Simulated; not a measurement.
Ionisation ladder of francium, from Fr22+ to Fr43+. Each ion is in the ground configuration listed by NIST, and IE = E(next ion) - E(this ion). Calculated with a radial shooting solver on a logarithmic mesh with Libxc functionals: scalar-relativistic Kohn-Sham, r2SCAN, spin-polarised, spherical densities, finite nucleus; open shells are filled with parallel spins first (spin-orbit coupling, left out, can overturn this in heavy ions); meta-GGA in the generalised Kohn-Sham scheme; Fermi nuclear charge, rms radius 5.6951 fm.

| species | configuration | IE, Delta-SCF (eV) | <r> HOMO (bohr) | IE, NIST (eV) | kind | error (eV) |
|---|---|---|---|---|---|---|
| Fr22+ | [Kr] 4d10 4f14 5s2 5p3 | 617.84 | 0.759 | 620 | theory | -2.2 |
| Fr23+ | [Kr] 4d10 4f14 5s2 5p2 | 645.98 | 0.753 | 690 | theory | -44.0 |
| Fr24+ | [Kr] 4d10 4f14 5s2 5p1 | 673.62 | 0.747 | 720 | theory | -46.4 |
| Fr25+ | [Kr] 4d10 4f14 5s2 | 797.09 | 0.685 | 810 | theory | -12.9 |
| Fr26+ | [Kr] 4d10 4f14 5s1 | 831.63 | 0.680 | 850 | theory | -18.4 |
| Fr27+ | [Kr] 4d10 4f14 | 965.06 | 0.378 | 910 | theory | +55.1 |
| Fr28+ | [Kr] 4d10 4f13 | 1020.2 | 0.373 | 980 | theory | +40.2 |
| Fr29+ | [Kr] 4d10 4f12 | 1076.3 | 0.368 | 1040 | theory | +36.3 |
| Fr30+ | [Kr] 4d10 4f11 | 1133.5 | 0.364 | 1110 | theory | +23.5 |
| Fr31+ | [Kr] 4d10 4f10 | 1191.5 | 0.360 | 1180 | theory | +11.5 |
| Fr32+ | [Kr] 4d10 4f9 | 1250.5 | 0.356 | 1250 | theory | +0.5 |
| Fr33+ | [Kr] 4d10 4f8 | 1310.3 | 0.352 | 1320 | theory | -9.7 |
| Fr34+ | [Kr] 4d10 4f7 | 1391.6 | 0.346 | 1380 | theory | +11.6 |
| Fr35+ | [Kr] 4d10 4f6 | 1454.6 | 0.343 | 1460 | theory | -5.4 |
| Fr36+ | [Kr] 4d10 4f5 | 1518.5 | 0.339 | 1530 | theory | -11.5 |
| Fr37+ | [Kr] 4d10 4f4 | 1583.4 | 0.336 | 1600 | theory | -16.6 |
| Fr38+ | [Kr] 4d10 4f3 | 1649.1 | 0.332 | 1670 | theory | -20.9 |
| Fr39+ | [Kr] 4d10 4f2 | 1715.6 | 0.329 | 1740 | theory | -24.4 |
| Fr40+ | [Kr] 4d10 4f1 | 1783.0 | 0.326 | 1810 | theory | -27.0 |
| Fr41+ | [Kr] 4d10 | 2140.0 | 0.347 | 2119 | theory | +21.0 |
| Fr42+ | [Kr] 4d9 | 2203.4 | 0.344 | 2182 | theory | +21.4 |
| Fr43+ | [Kr] 4d8 | 2267.1 | 0.342 | 2247 | theory | +20.1 |

Reference values: NIST Atomic Spectra Database (exp. = measured, semi-emp. = semi-empirical, theory = theoretical value adopted there). The ionisation energy per charge of the ion left behind rises most, in proportion, at Fr41+ ([Kr] 4d10), from 43.487 to 50.951 eV. Open shells are spherical and high-spin; term and fine-structure splittings are not resolved. Spin-orbit splitting is averaged out at the scalar-relativistic level.

Cost: 23 timed runs behind this took 0.16 to 0.27 s of wall time each (median 0.19 s), on one thread (processor not recorded).
